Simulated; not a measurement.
```yaml
crystal:
  periodic: [false, false, false]
  atoms:
    - {symbol: Cu, position_ang: [1.061998, 0.925997, 0.073075]}
    - {symbol: Cu, position_ang: [-0.203743, -0.826410, -1.125220]}
    - {symbol: Cu, position_ang: [-0.958884, -0.114065, 1.179625]}
    - {symbol: Br, position_ang: [-2.150650, -1.772906, 0.030044]}
    - {symbol: Br, position_ang: [2.142993, -1.248277, -0.438989]}
    - {symbol: Br, position_ang: [-0.142825, 1.486476, -2.022084]}
    - {symbol: Br, position_ang: [0.251100, 1.549194, 2.303550]}
basis:
  gaussian: {orbitals: def2-TZVPD}
total_charge: -1
magnetization: {spin_polarized: true, initial_magnetization: 2}
hamiltonian: {xc: pbe0, dispersion: d4}
scf: {omitted_lower_state_checks: [starts]}
output: {orbitals: {seedname: orbitals}}
```

```sh
$ dft run in.yaml --threads 4 --pin off --events-out ev --progress --plain --max-ram 4787MiB
```

Task: Does this run fit into the memory that it is given?

Result: No. It has 372 basis functions, and the program plans for 9 GiB where 5 GiB are given.

The PBE0-D4/def2-TZVPD single point behind this (7 atoms in its input) lasted 7 s of wall time on 4 threads of Arm Neoverse V1. The host was shared with other jobs. The program was a development build.
